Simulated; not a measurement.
## Molecular dynamics of Si

The input (input.yaml):

```yaml
crystal:
  lattice:
    - [0.0, 5.43, 5.43]
    - [5.43, 0.0, 5.43]
    - [5.43, 5.43, 0.0]
  atoms:
    - { symbol: Si, position: [0.00047363, 0.00046717, 0.00046361] }
    - { symbol: Si, position: [0.12512666, 0.12495271, 0.12489413] }
    - { symbol: Si, position: [0.00051774, 0.00051677, 0.49844781] }
    - { symbol: Si, position: [0.1217862, 0.12203193, 0.62805948] }
    - { symbol: Si, position: [0.00049783, 0.49851312, 0.00049226] }
    - { symbol: Si, position: [0.12174959, 0.62806835, 0.12207931] }
    - { symbol: Si, position: [-0.00738317, 0.50245946, 0.5024474] }
    - { symbol: Si, position: [0.12182679, 0.62811712, 0.62808859] }
    - { symbol: Si, position: [0.49870824, 0.00043025, 0.00042588] }
    - { symbol: Si, position: [0.62809784, 0.12188224, 0.12196624] }
    - { symbol: Si, position: [0.50213132, -0.0063167, 0.50208025] }
    - { symbol: Si, position: [0.6281319, 0.12197396, 0.62802506] }
    - { symbol: Si, position: [0.50201042, 0.50197143, -0.00596803] }
    - { symbol: Si, position: [0.6281155, 0.62803698, 0.12201822] }
    - { symbol: Si, position: [0.50228634, 0.50224328, 0.50223315] }
    - { symbol: Si, position: [0.62429337, 0.62526501, 0.62558355] }
    - { symbol: Si, position: [0.37414589, 0.37532322, 0.37568908] }
basis:
  ecutwfc: 420.0
kpoints:
  mp_grid: { grid: [2, 2, 2] }
hamiltonian:
  xc: pbesol
  pseudopotentials: { kind: paw, paw: { folder: soft_1 } }
scf:
  occupations: { method: fermi_dirac, width: 0.05 }
  lower_state_search: "off"
md:
  timestep: 2
  n_steps: 220
  ensemble: nvt_langevin
  temperature: 1200.0
  initial_velocities: maxwell_boltzmann
  seed: 488922
  friction: 0.005
```

Command:

```bash
$ dft run input.yaml --threads 1 --pin off --max-ram 3072MiB --backend cpu --events-out ev --progress --plain --runs-dir out
```

It starts from a relaxed structure.

Output, in part (step lines):

```
md step     0: t =     0.00 fs  T =  1129.4 K  F+E_penalty+E_count = -10561.65115990 eV  E_kin = 2.481792 eV  (8 SCF iters)
md step     1: t =     2.00 fs  T =  1202.3 K  F+E_penalty+E_count = -10561.61058415 eV  E_kin = 2.641962 eV  (7 SCF iters)
md step     2: t =     4.00 fs  T =  1056.5 K  F+E_penalty+E_count = -10561.49301805 eV  E_kin = 2.321660 eV  (6 SCF iters)
md step     3: t =     6.00 fs  T =   934.2 K  F+E_penalty+E_count = -10561.32104977 eV  E_kin = 2.052859 eV  (7 SCF iters)
md step     4: t =     8.00 fs  T =   885.2 K  F+E_penalty+E_count = -10561.10977381 eV  E_kin = 1.945241 eV  (7 SCF iters)
md step     5: t =    10.00 fs  T =   778.2 K  F+E_penalty+E_count = -10560.87350221 eV  E_kin = 1.709934 eV  (5 SCF iters)
md step     6: t =    12.00 fs  T =   670.0 K  F+E_penalty+E_count = -10560.63124034 eV  E_kin = 1.472375 eV  (5 SCF iters)
md step     7: t =    14.00 fs  T =   601.4 K  F+E_penalty+E_count = -10560.39881669 eV  E_kin = 1.321421 eV  (5 SCF iters)
[... lines left out ...]
md step   220: t =   440.00 fs  T =  1058.4 K  F+E_penalty+E_count = -10558.35259231 eV  E_kin = 2.325782 eV  (6 SCF iters)
```

The steps, from the saved trajectory:

```
time (fs)  T (K)  potential energy less start (eV)
        0   1129                             0.000
       14    601                             1.252
       28    570                             1.514
       42    767                             1.263
       56    525                             1.884
       70    555                             1.981
       84    591                             1.901
       98    912                             1.493
      112    919                             1.508
      126    635                             2.182
      140    757                             2.021
      154   1011                             1.644
      168    822                             2.272
      182    874                             2.038
      196    864                             2.060
      210    828                             2.141
      224   1010                             2.221
      238    685                             3.084
      252    894                             2.668
      266   1141                             2.140
      280    811                             2.888
      294    964                             2.423
      308    987                             2.583
      322    927                             2.906
      336   1156                             2.324
      350    904                             2.640
      364    794                             3.384
      378   1265                             2.424
      392   1041                             2.761
      406   1143                             2.699
      420   1560                             1.839
      434   1061                             3.151
```

All steps were run. The mean temperature of the second half is 15 % below the set value. A run of 0.44 ps of so small a system gives no equilibrium averages. Limits of this set-up: coarse k mesh, PAW files made for another functional, a small cell, in which the defect meets its images.

Mean squared displacements from the first frame to the last, about the centre of mass: Si 0.40 Å².

Last frame:

```xyz
17
Lattice="0.0000 5.4300 5.4300 5.4300 0.0000 5.4300 5.4300 5.4300 0.0000" Properties=species:S:1:pos:R:3
Si 0.632 -0.172 0.284
Si 1.839 1.641 1.771
Si 3.096 3.233 0.485
Si 4.449 4.526 1.716
Si 2.920 0.177 2.914
Si 4.653 1.199 4.210
Si 6.629 3.655 2.115
Si 7.088 4.565 4.513
Si 0.251 3.134 2.907
Si 1.787 4.308 4.194
Si 3.112 6.053 3.043
Si 4.316 7.282 4.538
Si 2.494 2.293 6.132
Si 3.998 4.004 7.221
Si 5.595 5.587 6.087
Si 6.266 6.733 8.144
Si 4.412 3.618 4.282
```

The run took 18 min on 1 thread of Arm Neoverse V1, with other jobs on the host, peak memory 0.6 GiB.
